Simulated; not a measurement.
Values are calculated unless marked as measured or tabulated.
Question: The oganesson ion Og10+ is in [Rn] 5f14 6d8. Code: a radial shooting solver on a logarithmic mesh with Libxc functionals. Model: scalar-relativistic Kohn-Sham, PBEsol, spin-polarised, spherical densities, finite nucleus; Fermi nuclear charge, rms radius of each element as measured or else 0.836 A^(1/3) + 0.57 fm. Open shells are filled with parallel spins first. One electron is removed from 6d, 6s, 5f, 6p in turn, with full relaxation. Which removal costs least, and what does each cost?

Answer: 6d 172.04 eV; 6p 254.33 eV; 5f 305.89 eV; 6s 368.36 eV. The 6d electron leaves first.

Time and hardware: 5 timed runs behind this took 0.36 to 0.52 s of wall time each (median 0.38 s), on one thread (processor not recorded).
